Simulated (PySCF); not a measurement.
trifluorosilylmethanol (CH3F3OSi), SMILES OC[Si](F)(F)F. Atoms are numbered in the order given.

```xyz
9

O     -2.2716     0.3486    -0.0307
C     -1.3381    -0.7069     0.1441
Si     0.4078    -0.0729    -0.0235
F      0.8188     0.2844    -1.5334
F      1.5024    -1.1077     0.5388
F      0.5243     1.2858     0.8367
H     -2.1203     1.0066     0.6617
H     -1.4592    -1.2402     1.1097
H     -1.5373    -1.4552    -0.6407
```
Charge 0, spin multiplicity 1.

Coordinates come from a B3LYP-D3(BJ)/def2-SVP optimisation. The values are those of a single conformer.

Level of theory: PBE/def2-TZVP in PySCF.

ESP charges are fitted to the potential on shells at 1.4 to 2.0 van der Waals radii. Atomic charges (e):

```tsv
atom	ESP fit	meta-Löwdin	IAO
O1	-0.49	-0.50	-0.53
C2	-0.15	-0.29	-0.40
Si3	0.72	1.57	1.74
F4	-0.23	-0.46	-0.50
F5	-0.25	-0.47	-0.50
F6	-0.24	-0.47	-0.51
H7	0.39	0.34	0.36
H8	0.09	0.12	0.15
H9	0.15	0.15	0.18
```

Problem. Give the Mayer and Wiberg (Löwdin basis) orders of the bonds. (An estimate is asked for; the answer gives what the named calculation found.)

Solution. 
| bond | Mayer | Wiberg |
|---|---|---|
| O1–C2 | 1.02 | 1.61 |
| C2–Si3 | 1.03 | 1.11 |
| Si3–F4 | 1.18 | 1.75 |
| Si3–F5 | 1.17 | 1.74 |
| Si3–F6 | 1.15 | 1.72 |
| O1–H7 | 0.89 | 1.02 |
| C2–H8 | 0.91 | 0.87 |
| C2–H9 | 0.93 | 0.87 |
